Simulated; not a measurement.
I III, configuration [Kr] 4d10 5s2 5p3.

Method: Dirac Kohn-Sham, PBEsol, spin-unpolarised, spherical densities, finite nucleus; open shells fill j = l - 1/2 first; Fermi nuclear charge, rms radius 4.75 fm; computed with a radial shooting solver on a logarithmic mesh with Libxc functionals.

Energy parts (eV):
total: -193601.481
kinetic: 205182.968
electron-nucleus: -469588.615
Hartree: 75646.786
exchange-correlation: -4842.621

Orbitals (lengths in bohr, moments of r in powers of bohr; <r^-3> diverges for s and p1/2; r(90%) holds 90 % of the orbital's charge):
orbital  occ.  eigenvalue (eV)  r(90%)  <r^-3>   <1/r>  small-component weight
1s1/2       2        -32962.18  0.0490       -   56.81                3.81e-02
2s1/2       2        -5108.527   0.181       -   13.26                8.14e-03
2p1/2       2        -4795.171   0.162       -   13.24                8.17e-03
2p3/2       4        -4496.663   0.169    5227   12.21                7.76e-03
3s1/2       2        -1046.993   0.462       -   4.727                2.41e-03
3p1/2       2        -917.3554   0.457       -   4.639                2.35e-03
3p3/2       4        -861.1870   0.474    1005   4.385                2.24e-03
3d3/2       4        -632.4941   0.451   160.9   4.240                2.12e-03
3d5/2       6        -620.6777   0.456   148.8   4.175                2.09e-03
4s1/2       2        -200.2521    1.07       -   1.902                6.91e-04
4p1/2       2        -154.9912    1.13       -   1.792                6.29e-04
4p3/2       4        -144.0071    1.17   196.8   1.709                5.93e-04
4d3/2       4         -71.2078    1.39   23.99   1.457                4.51e-04
4d5/2       6         -69.4843    1.41   21.97   1.436                4.41e-04
5s1/2       2         -35.8696    2.71       -  0.6973                1.29e-04
5p1/2       2         -25.2647    3.14       -  0.6008                9.75e-05
5p3/2       1         -23.9647    3.25   23.26  0.5763                9.11e-05
5d3/2       0         -10.9334    4.92   1.601  0.3854                4.31e-05
5d5/2       0         -10.8193    4.96   1.478  0.3815                4.25e-05
6s1/2       0         -10.7855    6.20       -  0.2946                3.04e-05

The highest occupied level is 5p3/2 at -23.965 eV. Summed over all electrons, <r^2> = 41.43 bohr^2, which gives a Langevin (diamagnetic) susceptibility term of -32.8 x 10^-6 cm^3/mol. For comparison, the ionisation energy in NIST's Atomic Spectra Database is 29.57 eV (measured). In exact Kohn-Sham theory the highest level is minus the ionisation energy, but local and semilocal functionals leave it too shallow, through self-interaction and a potential that decays too fast; potentials with the right tail come closer. The density falls to 0.001 e/bohr^3 at r = 3.88 bohr.

Beside tabulated values, note that spin-unpolarised runs miss the spin-polarisation part of the exchange energy of open shells.

Cost: the run behind this took 0.14 s of wall time on one thread (processor not recorded).
